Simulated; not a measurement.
Program: an electronic-structure code.

Input:

```yaml
crystal:
  periodic: [false, false, false]
  atoms:
    - { symbol: Si, position_ang: [0.036512, -0.136632, 0.089665] }
    - { symbol: "N", position_ang: [-0.387544, 0.124633, 1.764024] }
    - { symbol: H, position_ang: [-0.932039, 0.996607, 1.925916] }
    - { symbol: H, position_ang: [0.43818, 0.182766, 2.394548] }
    - { symbol: O, position_ang: [1.688945, -0.087381, -0.140802] }
    - { symbol: Si, position_ang: [2.404573, -1.396087, -0.949956] }
    - { symbol: H, position_ang: [1.858694, -1.611182, -2.274066] }
    - { symbol: H, position_ang: [3.80157, -1.051713, -1.077468] }
    - { symbol: H, position_ang: [2.304499, -2.630854, -0.198856] }
    - { symbol: F, position_ang: [-0.680051, 1.006138, -0.816525] }
    - { symbol: O, position_ang: [-0.476168, -1.637435, -0.423386] }
    - { symbol: Si, position_ang: [-1.461506, -2.568772, 0.591506] }
    - { symbol: H, position_ang: [-0.775039, -2.985468, 1.796303] }
    - { symbol: H, position_ang: [-2.685688, -1.888789, 0.959236] }
    - { symbol: H, position_ang: [-1.798838, -3.747431, -0.173038] }
basis:
  gaussian: { orbitals: STO-3G }
hamiltonian:
  xc: pbe0
  dispersion: d4
md:
  timestep: -0.5
  n_steps: 25
  ensemble: nve
  temperature: 3000.0
  initial_velocities: maxwell_boltzmann
  seed: 462670
```

Launched with:

```bash
$ dft run input.yaml --threads 1 --pin off --max-ram 2048MiB --backend cpu --events-out ev --progress --plain --runs-dir out
```

**Question.** Does this input run?

**Answer.** The input was rejected before any iteration.

```
Error: invalid value for `md.timestep`: must be finite and > 0; got -0.5 fs
```

Run time: the PBE0-D4/STO-3G dynamics run behind this (15 atoms in its input) lasted 0.02 s of wall time on one thread of Intel Xeon 6975P-C (Granite Rapids). The host was shared, and the program was a development build.
